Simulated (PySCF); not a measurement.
CH₇Cl₂NSi₂, SMILES [SiH](Cl)(Cl)NC[SiH3]. Atoms are numbered in the order given.

```xyz
13

Si    -3.4450    -0.1187    -0.1234
C     -1.7571     0.2628     0.6652
N     -0.6637    -0.2892    -0.1352
Si     0.8927     0.4172    -0.2133
Cl     1.8804     0.4236     1.6198
Cl     1.9949    -0.7090    -1.5487
H     -4.5497     0.3254     0.7765
H     -3.5480    -1.5935    -0.3356
H     -3.5612     0.5678    -1.4406
H     -1.7338    -0.0811     1.7184
H     -1.6532     1.3614     0.7092
H     -0.7321    -1.2865    -0.3209
H      0.8181     1.8268    -0.6469
```

Coordinates come from a B3LYP-D3(BJ)/def2-SVP optimisation. The structure was generated by enumeration, and PubChem lists no compound with its InChIKey, so it may never have been made. The values are those of a single conformer.

All values below come from ωB97X/def2-TZVP (PySCF).

Atomic charges (e):

| atom | Mulliken | Löwdin | meta-Löwdin | IAO |
|---|---|---|---|---|
| Si1 | 0.24 | 0.28 | 0.52 | 0.67 |
| C2 | -0.29 | -0.46 | -0.33 | -0.42 |
| N3 | … | -0.11 | -0.59 | -0.70 |
| Si4 | … | -0.42 | 0.96 | 1.11 |
| Cl5 | … | 0.20 | -0.32 | -0.35 |
| Cl6 | … | 0.23 | -0.30 | -0.32 |
| H7 | -0.04 | -0.04 | -0.10 | -0.13 |
| H8 | -0.04 | -0.04 | -0.10 | -0.14 |
| H9 | -0.03 | -0.04 | -0.10 | -0.13 |
| H10 | 0.14 | 0.13 | 0.11 | 0.14 |
| H11 | 0.13 | 0.14 | 0.12 | 0.15 |
| H12 | … | 0.18 | 0.24 | 0.27 |
| H13 | -0.01 | -0.03 | -0.11 | -0.15 |

Problem. What belongs in the gaps? (An estimate is asked for; the answer gives what the named calculation found.)

Solution. 
- N3, Mulliken: -0.43
- Si4, Mulliken: 0.54
- Cl5, Mulliken: -0.23
- Cl6, Mulliken: -0.22
- H12, Mulliken: 0.23

Computed Mayer and Wiberg (Löwdin basis) orders of the bonds:
```csv
bond,Mayer,Wiberg
Si1–C2,0.95,1.16
C2–N3,0.91,1.35
N3–Si4,1.20,1.46
Si4–Cl5,1.16,1.78
Si4–Cl6,1.18,1.80
Si1–H7,0.96,0.96
Si1–H8,0.97,0.96
Si1–H9,0.97,0.96
C2–H10,0.95,0.88
C2–H11,0.95,0.86
N3–H12,0.90,0.88
Si4–H13,0.95,0.93
```
